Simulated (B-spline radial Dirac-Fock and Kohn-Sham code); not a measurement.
Cross section and asymmetry of the 5d3/2 subshell of Cm⁶⁺

System: curium as Cm⁶⁺ in the configuration [Rn] 5f4. The computed 5d3/2 threshold is 219.0 eV; without correlation, outer thresholds are uncertain by 1 to 2 eV. With an open shell the threshold is an average over the terms of the final ion.

Level of theory: independent-particle photoionisation in a Dirac-Hartree-Slater potential with a Latter tail, all multipoles, thresholds from Dirac-Fock ΔSCF; a radial B-spline solver. Interchannel coupling and autoionising resonances are not included, so magnitudes near threshold are approximate.

| kinetic energy (eV) | σ (Mb) | β |
| --- | --- | --- |
| 1.5 | 0.312 | 0.76 |
| 2.3 | 0.306 | 0.83 |
| 3.7 | 0.298 | 0.92 |
| 5.7 | 0.285 | 1.01 |
| 9.0 | 0.266 | 1.11 |
| 14.0 | 0.239 | 1.18 |
| 21.9 | 0.209 | 1.20 |
| 34.2 | 0.172 | 1.08 |
| 53.5 | 0.134 | 0.68 |
| 83.7 | 0.105 | -0.08 |
| 130.9 | 0.0926 | -0.78 |
| 204.6 | 0.0931 | -0.82 |
| 319.9 | 0.0938 | -0.38 |

The cross section has a minimum of 0.092 Mb near 164 eV kinetic energy, a Cooper minimum, where a dipole matrix element changes sign; it needs a radial node in the bound orbital. It is largest at the lowest energy, 0.312 Mb. β ranges from -0.89 (at 163.6 eV) to 1.20.
